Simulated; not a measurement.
A set of 12 reactions (ligand exchange), with CCSD(T)/CBS values in kJ/mol:

| reaction | ΔE |
| --- | --- |
| `C[S][Ga]([Cl])[Cl]` + `O[SiH3]` → `[SiH3][O][Ga]([Cl])[Cl]` + CH₃SH | 24.5 |
| `B[SiH2]C` + `CCO` → `CCO[SiH2]C` + BH₃ | -115.2 |
| `CCB(C)[SiH3]` + H₂S → `CB([SiH3])S` + `CC` | -103.7 |
| `C/N=[C](\C)[GaH2]` + `O[Si](O)(O)O` → `O[Si](O)(O)[O][GaH2]` + `C/C=N/C` | -127.4 |
| `CO[SiH](F)O[SiH3]` + HCl → `CO[SiH](Cl)O[SiH3]` + H–F | 47.2 |
| `CB(F)O[SiH3]` + NH₃ → `CB(N)O[SiH3]` + H–F | 38.1 |
| `C[CH2][SnH]([F])[Cl]` + H–F → `C[CH2][SnH]([F])[F]` + HCl | 36.7 |
| `[O]=[W]([F])([Cl])([Cl])[Cl]` + HCl → `[O]=[W]([Cl])([Cl])([Cl])[Cl]` + H–F | 8.6 |
| `CB(C)O` + `N[SiH3]` → `CB(C)N[SiH3]` + H₂O | 9.0 |
| `CB(C)O` + H₂S → `CB(C)S` + H₂O | 46.4 |
| `O=C(O)C[SiH2]F` + CH₃NH₂ → `CN[SiH2]F` + `CC(=O)O` | -74.3 |
| `C[O][GeH2][Cl]` + HBr → `[Cl][GeH2][Br]` + CH₃OH | -51.3 |

Calculated with an electronic-structure code (gas phase, PBE0-D4/def2-TZVP geometries, no zero-point term in ΔE). CBS: MP2 limit from def2 TZ/QZ plus the TZ coupled-cluster correction, frozen cores. This one scheme is used for every species. Double bonds are as drawn, so ΔE can hold a change between cis and trans. DFT in def2-TZVPP. B3LYP here is the variant with VWN-RPA as its local correlation; programs differ in this. def2 core potentials past Kr. For Br, Ga, Ge, Sn, W outer-core shells are correlated without core-valence functions, which leaves a few kJ/mol of doubt a bond. Scalar relativity is left out up to krypton. Each species was taken in one conformer, which may not be the lowest. Close contacts that the SMILES don't draw, and that count in the energies: Ga···O 2.20 Å in `O[Si](O)(O)[O][GaH2]`.

**Question.** Give the mean, mean absolute and largest difference (level minus CCSD(T)/CBS, kJ/mol) for: PBE-D4, r2SCAN-D4, B3LYP-D4, ωB97X-V, ωB97M-V, PBE, PBE0, B3LYP, SCS-MP2/def2-TZVPP, CCSD/def2-TZVPP, CCSD(T)/def2-TZVPP, SCS-MP2/def2-QZVPP, HF/CBS(def2), CCSD/CBS(def2). (Estimate.)

**Answer.** The calculation gave: 
| level | mean | mean absolute | largest |
| --- | --- | --- | --- |
| PBE-D4 | 2.4 | 6.9 | 22.3 |
| r2SCAN-D4 | 2.0 | 5.5 | 16.2 |
| B3LYP-D4 | 1.6 | 4.1 | 11.8 |
| ωB97X-V | 2.7 | 5.7 | 22.4 |
| ωB97M-V | 2.3 | 4.4 | 16.6 |
| PBE | 4.0 | 8.3 | 26.3 |
| PBE0 | 2.7 | 5.9 | 18.6 |
| B3LYP | 4.2 | 8.8 | 20.8 |
| SCS-MP2/def2-TZVPP | -1.3 | 4.9 | -10.7 |
| CCSD/def2-TZVPP | 1.9 | 5.4 | 12.3 |
| CCSD(T)/def2-TZVPP | 1.0 | 3.7 | 7.7 |
| SCS-MP2/def2-QZVPP | -1.9 | 3.9 | -11.1 |
| HF/CBS(def2) | 3.2 | 14.9 | 26.0 |
| CCSD/CBS(def2) | 0.9 | 2.1 | 4.6 |

The largest T1 diagnostic in the set is 0.021, for `[O]=[W]([Cl])([Cl])([Cl])[Cl]` (customary mark 0.02).

CCSD(T)/CBS is a level of theory with its own doubt, and the functionals carry their triple-zeta basis error, so these figures describe this set and don't rank the functionals.

Wall-clock times of runs on species here (2 to 16 atoms): PBE-D4/def2-TZVPP single point (40 runs), 0.2 to 11 s each on 2 to 4 threads, plus one NVIDIA H100 GPU for 5 of the runs; B97M-V/def2-TZVPP single point (33 runs), 0.45 to 18 s each on 2 to 4 threads, plus one NVIDIA H100 GPU for one of the runs; wB97M-V/def2-TZVPP single point (40 runs), 0.55 to 29 s each on 2 to 4 threads, plus one NVIDIA H100 GPU for 5 of the runs; PBE0-D4/def2-TZVP vibrational analysis (33 runs), 0.8 s to 5.1 min each on 2 to 4 threads, plus one NVIDIA H100 GPU for 2 of the runs. They ran on various AMD EPYC, Arm Neoverse and Intel Xeon processors (where recorded). Some hosts and some GPUs were shared, and the program was a development build.
